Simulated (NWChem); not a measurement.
System: Ga2H6; SMILES of its parts [GaH3].[GaH3]

The following NWChem deck was run.

```
start job
memory heap 200 mb stack 900 mb global 1100 mb
geometry units angstroms noautosym nocenter noautoz
  Ga     1.296528     0.027351     0.003467
  Ga    -1.296528    -0.027351     0.003467
  H     -0.024844     1.181454     0.007446
  H      1.953029     0.040821     1.413730
  H      1.943512     0.040772    -1.411240
  H      0.024844    -1.181454     0.007446
  H     -1.953029    -0.040821     1.413730
  H     -1.943512    -0.040772    -1.411240
end
basis spherical
  * library 6-31g*
end
dft
  xc hfexch
  iterations 150
end
property
  shielding 4 1 3 4 5
  efieldgrad
end
task dft property
```

Structure relaxed at the PBE0/def2-SVP level.

GIAO values for the isolated, static molecule; σ is the absolute isotropic shielding, δ = σ(reference) − σ with the isolated reference molecule computed at the same levels (1H: tetramethylsilane).

Atoms are numbered as in the input.

**Question.** What results follow from this input? (Hartree-Fock/6-31G* (spherical d), GIAO.) Quantities: σ Ga1 (ppm); δ H3 (ppm); δ H4 (ppm); δ H5 (ppm).

**Answer.** 
```
Item         Result
-----------  ------
σ Ga1 (ppm)  1833.8
δ H3 (ppm)     1.77
δ H4 (ppm)     4.71
δ H5 (ppm)     4.71
```
